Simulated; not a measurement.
Reactions of C₂H₈OSi₂ (`C[SiH2]C(=O)[SiH3]`).

Isolated molecules relaxed with PBE0-D4/def2-TZVP; ΔE leaves out vibrations. CCSD(T)/CBS adds triple-zeta CCSD(T) − MP2 to the extrapolated MP2 energy (def2 sets, frozen cores). This one scheme is used for every species, atoms too. For atomizations the MP2-based limit and the directly extrapolated one differ by several kJ/mol either way, and by 10 to 25 for some Ge, Se and Sn compounds, so smaller differences from it don't rank the levels. DFT in def2-TZVPP. Open shells (•) are unrestricted, without spin–orbit coupling. Spin–orbit coupling would lower the free atoms: a little for C, O, Si. Bonds to Ge, Se are less sure, by a few kJ/mol each and by 10 to 20 or more in all where they break to atoms, as the def2 sets lack core-valence functions. Scalar relativity is left out up to krypton. One conformer a species, not always the lowest.

```
                                                                            reaction  CCSD/CBS(def2) (kcal/mol)  r2SCAN-D4 (kcal/mol)  MP2/CBS(def2) (kcal/mol)  HF/CBS(def2) (kcal/mol)  CCSD(T)/CBS(def2) (kcal/mol)
`C[SiH2]C(=O)[SiH3]` + `[OH][GeH]([F])[F]` → `[F][GeH]([F])[O][SiH3]` + `C[SiH2]C=O`                      -29.2                 -26.3                     -28.9                    -35.4                         -28.0
        `C[SiH2]C(=O)[SiH3]` + `C[O][AlH][SH]` → `C[O][AlH][S][SiH3]` + `C[SiH2]C=O`                      -19.6                 -18.7                     -21.0                    -20.8                         -19.3
                                          `C[SiH2]C(=O)[SiH3]` → `COC1[SiH2][SiH2]1`                       33.0                  30.3                      32.0                     40.9                          32.5
                                           `C[SiH2]C(=O)[SiH3]` → `C=C[SiH2]O[SiH3]`                      -60.8                 -54.4                     -61.6                    -66.5                         -59.1
                                     `C[SiH2]C(=O)[SiH3]` → 2 C• + 8 H• + O• + 2 Si•                     1076.3                1093.1                    1099.1                    805.5                        1091.3
                                         `C[SiH2]C(=O)[SiH3]` → `CC(=O)[SiH2][SiH3]`                       -2.8                  -4.3                      -2.1                     -2.9                          -2.8
                         `C[SiH2]C(=O)[SiH3]` + `OCO` → `OC(O)[SiH3]` + `C[SiH2]C=O`                        2.3                   2.8                       2.4                      2.3                           2.5
                                    `C[SiH2]C(=O)[SiH3]` → `CC(=O)[SiH3]` + `[SiH2]`                       53.6                  59.7                      59.3                     48.1                          55.0
                        `C[SiH2]C(=O)[SiH3]` + H₂Se → `O=C([SiH3])[SeH]` + `C[SiH3]`                       -5.3                  -9.2                      -8.3                     -4.1                          -6.4
           `C[SiH2]C(=O)[SiH3]` + `OB1N[SiH2]1` → `[SiH3]OB1N[SiH2]1` + `C[SiH2]C=O`                      -28.9                 -26.5                     -28.9                    -34.4                         -27.9
```

Largest T1 diagnostic: 0.015, for `O=C([SiH3])[SeH]`.

Wall times of runs on species here (3 to 13 atoms): PBE0-D4/def2-TZVPP single point (18 runs), 0.25 to 4.3 s each on 2 to 4 threads; r2SCAN-D4/def2-TZVPP single point (18 runs), 0.55 to 6.5 s each on 2 to 4 threads; PBE0-D4/def2-TZVP relaxation (18 runs), 1.3 s to 1.7 min each on 2 to 4 threads; CCSD(T)/def2-TZVPP single point (17 runs), 0.35 s to 4.2 min each on 2 to 4 threads, plus one NVIDIA H100 GPU for one of the runs; PBE0-D4/def2-TZVP vibrational analysis (13 runs), 0.9 s to 3.6 min each on 2 to 4 threads. They ran on various AMD EPYC, Arm Neoverse and Intel Xeon processors (where recorded). Some hosts and some GPUs were shared with other jobs. The program was a development build.
